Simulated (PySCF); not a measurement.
Atoms are numbered as in `[NH2:1][CH2:2][c:3]1[cH:4][cH:5][cH:6][c:7]([F:8])[cH:9]1` (H(Xn): hydrogen on atom n).

Computed data (PySCF 2.14.0 with density-fitted response routines): PBE0/pcSseg-1 with gauge-including orbitals, geometry: GFN2-xTB. One conformer, relativity neglected, gas phase, one averaged value for each set of equivalent atoms.

**Question.** List the cross peaks expected in HSQC, COSY and HMBC spectra.

**Answer.** 

HSQC (one-bond C–H):
```csv
δH,δC
7.63 (H(C5)),136.7 (C5)
7.22 (H(C6)),119.1 (C6)
7.20 (H(C4)),127.4 (C4)
7.16 (H(C9)),119.5 (C9)
3.82 (H(C2)),54.1 (C2)
```

COSY cross peaks (H two or three bonds apart, from the bond graph; peaks can be absent where the dihedral angle is near 90°):
```csv
δH,δH
7.63 (H(C5)),7.22 (H(C6))
7.63 (H(C5)),7.20 (H(C4))
```

HMBC (two and three bonds, from the bond graph):
```csv
δH,δC
7.63 (H(C5)),"173.7 (C7), 156.2 (C3), 127.4 (C4), 119.1 (C6)"
7.22 (H(C6)),"173.7 (C7), 136.7 (C5), 127.4 (C4), 119.5 (C9)"
7.20 (H(C4)),"156.2 (C3), 136.7 (C5), 119.5 (C9), 119.1 (C6), 54.1 (C2)"
7.16 (H(C9)),"173.7 (C7), 156.2 (C3), 127.4 (C4), 119.1 (C6), 54.1 (C2)"
3.82 (H(C2)),"156.2 (C3), 127.4 (C4), 119.5 (C9)"
```

Shifts are taken against calculated references (same method and geometry level): ¹H (σ = 31.72 ppm) and ¹³C (σ = 186.93 ppm) against TMS.

Short H···H contacts in this conformer between protons four or more bonds apart (candidates for NOE cross peaks, intensity ∝ r⁻⁶): H(C2)···H(C4) 2.46 Å, H(C2)···H(C9) 2.48 Å.

OH/NH shifts are gas-phase values; hydrogen bonding in solution moves them, usually downfield. Shifts are as computed. Against solution values, carbons near 30 ppm lie about +3 ppm off and those near 130 ppm about +5 ppm. Of 1211 compounds with measured shifts, 218 miss one by over three times the rms of a fit or turn the order of signals round; such compounds aren't used in these exercises.

Timing: the PBE0/pcSseg-1 NMR shielding run behind this (17 atoms in its input) needed 28 s on one thread (processor not recorded).
